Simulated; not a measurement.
C₂H₉BSi⁺, that is BMe2(SiH3) with one electron fewer. Charge 1, multiplicity 2. Geometry PBE-D4/def2-SVP, that of the neutral singlet; atoms count from 1.

Cartesian coordinates in Å:
```
B -0.1028 -0.1584 -0.0451
C -0.5653 -0.5854 -1.4824
H -0.9016 -1.6390 -1.5761
H 0.1428 -0.3351 -2.2982
H -1.4646 0.0511 -1.6801
C -0.4726 -1.0198 1.2153
H 0.3764 -1.7448 1.2986
H -1.3847 -1.6411 1.0913
H -0.5066 -0.4849 2.1854
Si 0.9951 1.5406 0.2354
H 0.2170 2.5352 1.0685
H 1.4143 2.2454 -1.0320
H 2.2527 1.2364 1.0192
```

Q: Estimate the Mulliken populations from the PBE0/def2-TZVP orbitals of the program.

A: 
```
atom  charge (e)  spin (α − β)
  B1        0.13          0.33
  C2       -0.40          0.08
  H3        0.22          0.05
  H4        0.20          0.00
  H5        0.21          0.00
  C6       -0.40          0.09
  H7        0.22          0.00
  H8        0.22          0.04
  H9        0.20          0.00
Si10        0.11          0.30
 H11        0.10          0.03
 H12        0.09          0.03
 H13        0.10          0.04
```
Mulliken values and Mayer orders depend strongly on the basis.

Q: Where does the spin sit?

A: Summed by element: B 0.33, C 0.16, H 0.20, Si 0.30, of 1 unpaired in all. Largest on single atoms: B1 0.33, Si10 0.30, C6 0.09.

Q: And the Mayer bond orders between bonded heavy atoms (over 0.3)?

A: B1–C2 1.12 (1.57 Å); B1–C6 1.11 (1.57 Å); B1–Si10 0.61 (2.04 Å).
